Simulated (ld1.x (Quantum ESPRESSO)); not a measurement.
# Debugging a pseudopotential input (astatine (At), ld1.x (Quantum ESPRESSO) 7.5)

Command:

```bash
ld1.x < At.in > At.out
```

Input:

```
&input
   title='At', zed=85., rel=0, dft='PBEE', iswitch=3,
   config='[Xe] 4f14 5d10 6s2 6p5 6d-2',
   nld=3, rlderiv=2.60, eminld=-3.0, emaxld=5.0, deld=0.02
 /
 &inputp
   pseudotype=2, tm=.true., lloc=0,
   nlcc=.true., new_core_ps=.true., rcore=1.45,
   file_pseudopw='At.UPF', file_wfcaegen='ae.wfc', file_wfcncgen='nc.wfc', file_beta='beta', file_chi='chi'
 /
3
6P  2  1   5.00   0.00  2.25  2.25  0.0
6D  3  2  -2.00   0.05  2.40  2.40  0.0
6S  1  0   2.00   0.00  1.50  1.50  0.0
 &test
   configts(1)='6s2 6p5'
 /
```

This is an input that runs to its end, with one change: functional typed as PBEE.

Task: How does the run end?

Result: The program runs through. The occupied levels of the test differ from the all-electron ones by at most 0.00000 Ry (unchanged input: 0.00000 Ry). All-electron levels move: 6s -0.592 Ry (was -1.103), 6p -0.084 Ry (was -0.500).

```
      Integrated core pseudo-charge :  24.80

      Wfc   6P  rcut= 2.242  Using Troullier-Martins method

      Wfc   6D  rcut= 2.417  Using Troullier-Martins method

     ------------------- End of pseudopotential generation -------------------

     Computing logarithmic derivative in   2.58860
     Computing logarithmic derivative in   2.58860
     Computing the partial wave expansion
       no projector for channel:   0
     R is outside the sphere for l=    1 j= 0.00
     R is outside the sphere for l=    2 j= 0.00

     ---------------------- Testing the pseudopotential ----------------------

     At

     atomic number is 85.00   valence charge is  7.00
     dft =PBEE   lsd =0 sic =0 latt =0  beta=0.20 tr2=1.0E-14
     mesh =1285 r(mesh) = 100.21809 xmin = -7.00 dx = 0.01250

     n l     nl             e AE (Ry)        e PS (Ry)    De AE-PS (Ry)
     1 0     6S   1( 2.00)       -0.59210       -0.59210       -0.00000
     2 1     6P   1( 5.00)       -0.08414       -0.08414        0.00000

     eps = 2.2E-15  iter = 20

     Etot =  -41798.072007 Ry,  -20899.036004 Ha, -568691.740861 eV
     Etotps =   -16.894970 Ry,      -8.447485 Ha,    -229.867776 eV

     Ekin =       4.765696 Ry,       2.382848 Ha,      64.840602 eV
     Encl =     -35.680302 Ry,     -17.840151 Ha,    -485.455240 eV
     Ehrt =      14.632642 Ry,       7.316321 Ha,     199.087241 eV
     Ecxc =      -0.545998 Ry,      -0.272999 Ha,      -7.428687 eV
     (Ecc =      -0.695243 Ry,      -0.347622 Ha,      -9.459266 eV)
     Epseu=      -0.067008 Ry,      -0.033504 Ha,      -0.911692 eV

     ---------------------- End of pseudopotential test ----------------------
```

Timing: of two timed runs behind this, the shorter took 0.37 s of wall time and the longer 1.9 s, on one thread (processor not recorded).
